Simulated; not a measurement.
Reactions of `O[SiH](S)[SnH3]`.

Program: an electronic-structure code. Geometries: PBE0-D4/def2-TZVP. ΔE: electronic, gas phase. CCSD(T)/CBS adds triple-zeta CCSD(T) − MP2 to the extrapolated MP2 energy (def2 sets, frozen cores). This one scheme is used for every species. DFT in def2-TZVPP. def2 core potentials past Kr. For Br, Sn outer-core shells are correlated without core-valence functions, which leaves a few kJ/mol of doubt a bond. Scalar relativity is left out up to krypton. Each species was taken in one conformer, which may not be the lowest.

| reaction | CCSD(T)/CBS(def2) (kJ/mol) |
| --- | --- |
| `O[SiH](S)[SnH3]` + `C=N` → `C=N[SiH](O)S` + `[SnH4]` | ? |
| `O[SiH](S)[SnH3]` + H₂ → `S[SiH2][SnH3]` + H₂O | 66 |
| `O[SiH](S)[SnH3]` + NH₃ → `N[SiH](O)[SnH3]` + H₂S | ? |
| `O[SiH](S)[SnH3]` + `CCS` → `CC[S][SnH3]` + `O[SiH2]S` | -43 |
| `O[SiH](S)[SnH3]` → `[OH][SnH3]` + `[SiH]S` | ? |
| `O[SiH](S)[SnH3]` + HBr → `O[SiH](S)Br` + `[SnH4]` | -83 |
| `O[SiH](S)[SnH3]` + `CC[SiH3]` → `C[CH]([SiH3])[SnH3]` + `O[SiH2]S` | 27 |
| `O[SiH](S)[SnH3]` → `O[Si]S` + `[SnH4]` | 162 |
| `O[SiH](S)[SnH3]` + NH₃ → `[NH2][SnH3]` + `O[SiH2]S` | 27 |
| `O[SiH](S)[SnH3]` + `[SiH3]P` → `O[SiH](S)P[SiH3]` + `[SnH4]` | -17 |

(1) Fill in the missing values. (Estimate.)

Largest T1 diagnostic: 0.016, for `[SiH]S`.

## Answers

(1) The calculation gave: `O[SiH](S)[SnH3]` + `C=N` → `C=N[SiH](O)S` + `[SnH4]`: -32.5 kJ/mol; `O[SiH](S)[SnH3]` + NH₃ → `N[SiH](O)[SnH3]` + H₂S: +5.1 kJ/mol; `O[SiH](S)[SnH3]` → `[OH][SnH3]` + `[SiH]S`: +263.0 kJ/mol.

Wall-clock times of runs on species here (2 to 14 atoms): PBE0-D4/def2-TZVPP single point (23 runs), 0.05 to 6 s each on 2 to 4 threads, plus one NVIDIA H100 GPU for one of the runs; PBE0-D4/def2-TZVP vibrational analysis (20 runs), 0.15 s to 4.1 min each on 2 to 4 threads. They ran on various AMD EPYC, Arm Neoverse and Intel Xeon processors (where recorded). Some hosts and some GPUs were shared, and the program was a development build.
